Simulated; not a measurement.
Values are calculated unless marked as measured or tabulated.
All-electron atom: Tl3+ in [Xe] 4f14 5d10.

Code: a radial shooting solver on a logarithmic mesh with Libxc functionals. Model: Dirac Kohn-Sham, PBE, spin-unpolarised, spherical densities, point nucleus.

Energy parts (hartree):
| part | energy |
|---|---|
| total | -20286.7941 |
| kinetic | 23517.9478 |
| electron-nucleus | -51190.1164 |
| Hartree | 7766.5260 |
| exchange-correlation | -381.1515 |

Orbitals (lengths in bohr, moments of r in powers of bohr):
| orbital | occ. | eigenvalue (hartree) | <r^2> | small-component weight |
|---|---|---|---|---|
| 1s1/2 | 2 | -3142.807 | 0.0003686 | 9.53e-02 |
| 2s1/2 | 2 | -559.9673 | 0.005545 | 2.19e-02 |
| 2p1/2 | 2 | -537.4619 | 0.003911 | 2.20e-02 |
| 2p3/2 | 4 | -461.5365 | 0.005095 | 1.94e-02 |
| 3s1/2 | 2 | -134.4642 | 0.03596 | 7.36e-03 |
| 3p1/2 | 2 | -124.3378 | 0.03273 | 7.30e-03 |
| 3p3/2 | 4 | -107.4579 | 0.03909 | 6.55e-03 |
| 3d3/2 | 4 | -90.79237 | 0.02987 | 6.44e-03 |
| 3d5/2 | 6 | -87.18859 | 0.03160 | 6.24e-03 |
| 4s1/2 | 2 | -30.84927 | 0.1731 | 2.52e-03 |
| 4p1/2 | 2 | -26.48971 | 0.1760 | 2.42e-03 |
| 4p3/2 | 4 | -22.38585 | 0.2077 | 2.13e-03 |
| 4d3/2 | 4 | -15.28352 | 0.2170 | 1.93e-03 |
| 4d5/2 | 6 | -14.51803 | 0.2281 | 1.86e-03 |
| 5s1/2 | 2 | -5.87940 | 0.8642 | 6.61e-04 |
| 4f5/2 | 6 | -5.35114 | 0.2594 | 1.49e-03 |
| 4f7/2 | 8 | -5.18212 | 0.2667 | 1.46e-03 |
| 5p1/2 | 2 | -4.41821 | 0.9999 | 5.74e-04 |
| 5p3/2 | 4 | -3.67499 | 1.208 | 4.84e-04 |
| 5d3/2 | 4 | -1.67896 | 2.002 | 3.00e-04 |
| 5d5/2 | 6 | -1.59417 | 2.141 | 2.81e-04 |
| 6s1/2 | 0 | -1.28625 | 5.314 | 1.16e-04 |
| 6p1/2 | 0 | -0.96707 | 7.150 | 8.53e-05 |
| 6p3/2 | 0 | -0.87768 | 8.428 | 7.36e-05 |

The highest occupied level is 5d5/2 at -43.380 eV. Summed over all electrons, <r^2> = 37.51 bohr^2, which gives a Langevin (diamagnetic) susceptibility term of -29.7 x 10^-6 cm^3/mol. For comparison, the ionisation energy in NIST's Atomic Spectra Database is 51.14 eV (measured). In exact Kohn-Sham theory the highest level is minus the ionisation energy, but local and semilocal functionals leave it too shallow, through self-interaction and a potential that decays too fast; potentials with the right tail come closer. The density falls to 0.001 e/bohr^3 at r = 3.21 bohr.

Run time: the run behind this took 0.25 s on one thread of Arm Neoverse N1. The host was shared, so the time is rough.
